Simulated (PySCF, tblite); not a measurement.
Isomers of C7H14O3. Computed values, GFN2-xTB/tblite, gas phase, harmonic and unscaled. This tight-binding method is rough: wavenumbers can miss measured ones by several per cent, in bad cases by 10 to 20. One conformer each.

Electronic energies: PBE0/pcSseg-1 single points on the GFN2-xTB geometries (PySCF, gas phase).

| SMILES | electronic energy, lowest = 0 (kcal/mol) |
| --- | --- |
| CCOC(=O)[C@@H](C)OCC | 14.3 |
| CCCCOC(=O)[C@H](C)O | 4.1 |
| CO[C@H](C)C(=O)OC(C)C | 12.1 |
| CC[C@@H](C)OC(=O)[C@H](C)O | 0.7 |
| C[C@@H](O)C(=O)OC(C)(C)C | 0.0 |
| COC(=O)OCC(C)(C)C | 0.3 |
| CC(C)COC(=O)[C@@H](C)O | 3.1 |

Problem. How do GFN2-xTB zero-point energies change the relative energies?

Solution. 
```json
{"SMILES": "C[C@@H](O)C(=O)OC(C)(C)C", "ZPE (kcal/mol)": "126.9", "of it from modes above 1550 cm⁻¹": "63.8", "electronic (kcal/mol)": "0.0", "with ZPE, lowest = 0 (kcal/mol)": "0.0", "lowest mode (cm⁻¹)": "40", "rings": "0"}
{"SMILES": "COC(=O)OCC(C)(C)C", "ZPE (kcal/mol)": "127.6", "of it from modes above 1550 cm⁻¹": "63.0", "electronic (kcal/mol)": "0.3", "with ZPE, lowest = 0 (kcal/mol)": "1.0", "lowest mode (cm⁻¹)": "20i", "rings": "0"}
{"SMILES": "CC[C@@H](C)OC(=O)[C@H](C)O", "ZPE (kcal/mol)": "127.3", "of it from modes above 1550 cm⁻¹": "63.5", "electronic (kcal/mol)": "0.7", "with ZPE, lowest = 0 (kcal/mol)": "1.1", "lowest mode (cm⁻¹)": "28", "rings": "0"}
{"SMILES": "CC(C)COC(=O)[C@@H](C)O", "ZPE (kcal/mol)": "127.3", "of it from modes above 1550 cm⁻¹": "63.3", "electronic (kcal/mol)": "3.1", "with ZPE, lowest = 0 (kcal/mol)": "3.6", "lowest mode (cm⁻¹)": "14i", "rings": "0"}
{"SMILES": "CCCCOC(=O)[C@H](C)O", "ZPE (kcal/mol)": "127.7", "of it from modes above 1550 cm⁻¹": "63.2", "electronic (kcal/mol)": "4.1", "with ZPE, lowest = 0 (kcal/mol)": "4.9", "lowest mode (cm⁻¹)": "32", "rings": "0"}
{"SMILES": "CO[C@H](C)C(=O)OC(C)C", "ZPE (kcal/mol)": "126.8", "of it from modes above 1550 cm⁻¹": "62.7", "electronic (kcal/mol)": "12.1", "with ZPE, lowest = 0 (kcal/mol)": "12.0", "lowest mode (cm⁻¹)": "25", "rings": "0"}
{"SMILES": "CCOC(=O)[C@@H](C)OCC", "ZPE (kcal/mol)": "127.4", "of it from modes above 1550 cm⁻¹": "62.6", "electronic (kcal/mol)": "14.3", "with ZPE, lowest = 0 (kcal/mol)": "14.9", "lowest mode (cm⁻¹)": "39", "rings": "0"}
```

The zero-point energies span 0.9 kcal/mol, from `CO[C@H](C)C(=O)OC(C)C` to `CCCCOC(=O)[C@H](C)O`. Slightly imaginary modes are left out of the zero-point energy: `COC(=O)OCC(C)(C)C` 19.7i cm⁻¹ and `CC(C)COC(=O)[C@@H](C)O` 13.7i cm⁻¹. The order is unchanged.

Problem. And how do the electronic energies of GFN2-xTB itself compare?

Solution. `C[C@@H](O)C(=O)OC(C)(C)C` 10.7; `COC(=O)OCC(C)(C)C` 0.0; `CC[C@@H](C)OC(=O)[C@H](C)O` 13.3; `CC(C)COC(=O)[C@@H](C)O` 15.2; `CCCCOC(=O)[C@H](C)O` 16.3; `CO[C@H](C)C(=O)OC(C)C` 19.1; `CCOC(=O)[C@@H](C)OCC` 19.8 kcal/mol, lowest = 0. Against the energies above, taken from the same isomer `C[C@@H](O)C(=O)OC(C)(C)C`, the largest difference is 11.0 kcal/mol.

Problem. What do entropy and thermal enthalpy add at 298.15 K and 1 bar (rigid rotor, harmonic oscillator, one conformer each)?

Solution. 
| SMILES | point group | symmetry number | S (cal/(mol K)) | H − H(0) (kcal/mol) | ZPE + H − H(0) − TS (kcal/mol) |
| --- | --- | --- | --- | --- | --- |
| C[C@@H](O)C(=O)OC(C)(C)C | C1 | 1 | 109.1 | 8.50 | 102.8 |
| CC[C@@H](C)OC(=O)[C@H](C)O | C1 | 1 | 112.0 | 8.52 | 102.4 |
| CCCCOC(=O)[C@H](C)O | C1 | 1 | 112.5 | 8.44 | 102.6 |
| CCOC(=O)[C@@H](C)OCC | C1 | 1 | 111.2 | 8.41 | 102.7 |

Not tabulated: `COC(=O)OCC(C)(C)C` (lowest mode only 20i cm⁻¹); `CC(C)COC(=O)[C@@H](C)O` (lowest mode only 14i cm⁻¹); `CO[C@H](C)C(=O)OC(C)C` (lowest mode only 25 cm⁻¹).

Wall times with 24 atoms in the input, where recorded: PBE0/pcSseg-1 NMR shielding in PySCF (7 runs), 49 s to 2.7 min each. They ran on one thread of various Arm Neoverse and Intel Xeon processors (where recorded). The times give a sense of scale. Some hosts were shared, so the times are rough.
